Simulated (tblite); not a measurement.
Species: C₉H₁₁P.
Cartesian coordinates in Å at the GFN2-xTB level; atoms count from 1:
```
atom  x, y, z in Å
C1     3.4987   -0.0493    0.3567
C2     2.1285    0.4650    0.0144
C3     1.0370   -0.3483    0.2464
C4    -0.2900   -0.0200   -0.0184
C5    -1.3331   -1.0207    0.2933
C6    -2.5570   -1.1767   -0.5730
C7    -2.6915   -0.6059    0.7984
C8    -0.6201    1.2197   -0.5621
C9     0.3042    2.1905   -0.8705
P10    2.0193    2.0723   -0.6569
H11    3.5646   -0.2799    1.4201
H12    3.7122   -0.9634   -0.1974
H13    4.2600    0.6892    0.1134
H14    1.2336   -1.3269    0.6720
H15   -0.9335   -1.9370    0.7133
H16   -2.9200   -2.1772   -0.7542
H17   -2.6648   -0.5179   -1.4212
H18   -2.8913    0.4497    0.9026
H19   -3.1486   -1.2099    1.5674
H20   -1.6613    1.4402   -0.7565
H21   -0.0559    3.1234   -1.2881
```

Method: GFN2-xTB as coded in tblite; computed harmonic values from a numerical Hessian at the method's own geometry, unscaled. The method is semi-empirical: single wavenumbers can be off by several per cent or more. One conformer, not necessarily the lowest.

Harmonic wavenumbers (cm⁻¹): 60.4, 70.4, 112.8, 175.6, 184.6, 271.3, 279.3, 348.2, 371.3, 427.9, 482.1, 503.1, 604.5, 641.9, 744.2, 785.2, 803.2, 830.6, 863.6, 877.0, 909.0, 910.2, 951.8, 988.4, 1021.0, 1031.9, 1050.4, 1066.1, 1070.0, 1100.2, 1149.4, 1156.5, 1203.2, 1223.7, 1255.5, 1304.0, 1355.9, 1389.6, 1400.6, 1409.4, 1441.7, 1476.4, 1478.9, 1486.6, 1497.0, 1572.4, 2993.2, 3005.1, 3020.8, 3027.8, 3032.8, 3036.2, 3056.3, 3087.8, 3089.1, 3091.9, 3109.2.

A = 2465, B = 718.8, C = 583.9 MHz; mass 150.060 u (most abundant isotopes); point group Cs, symmetry number 1.

**Question.** Zero-point energy?

**Answer.** Half the sum of the wavenumbers: 37444 cm⁻¹ = 107.06 kcal/mol.

**Question.** What is S at 273.15 K and 1 bar for an ideal gas of classical rigid rotors and harmonic oscillators?

**Answer.** Translation 40.52, rotation 29.86, vibration 24.75: S = 95.1 cal/(mol K).

**Question.** And Cp and H(273.15 K) − H(0)?

**Answer.** Cp = 36.53 cal/(mol K), of which vibrations give 28.58 (their classical limit is 57 R = 113.3); H(273.15 K) − H(0) = 5.88 kcal/mol without the zero-point energy, 3.71 from vibrations.

**Question.** How do the functions run with temperature in this model?

**Answer.** 
```
 T (K)  S (cal/(mol K))  Cp (cal/(mol K))  H − H(0) (kcal/mol)  G − H(0) (kcal/mol)  ln q(vib)
    50             59.4              12.5                 0.48                -2.49       0.39
   100             69.7              17.8                 1.25                -5.73       1.42
298.15             98.5              39.6                 6.84               -22.52       6.24
373.15            108.3              48.6                10.15               -30.27       8.16
   500            124.4              61.8                17.18               -45.04      11.50
   750            153.2              79.8                35.06               -79.84      18.11
  1000            177.8              91.1                56.52              -121.30      24.43
```

q(vib) and H(0) count from the zero-point level.

**Question.** Which modes carry the vibrational entropy at 273.15 K?

**Answer.** 60.4 cm⁻¹: 4.27; 70.4 cm⁻¹: 3.97; 112.8 cm⁻¹: 3.05; 175.6 cm⁻¹: 2.21; 184.6 cm⁻¹: 2.12; 271.3 cm⁻¹: 1.44 cal/(mol K); the other 51 give 7.68 together.

**Question.** What must be added to the electronic energy to get the Gibbs energy at 273.15 K and 1 bar?

**Answer.** ZPE + [H(273.15 K) − H(0)] − T·S = 107.06 + 5.88 − 25.98 = 86.96 kcal/mol.

Hindered rotation and anharmonicity are outside this model. Other conformers, if any are populated, would add a mixing term that is left out.

Run time: the GFN2-xTB harmonic vibrations run behind this (21 atoms in its input) took 1.6 s of wall time on one thread of Arm Neoverse N1. The host was shared with other jobs.
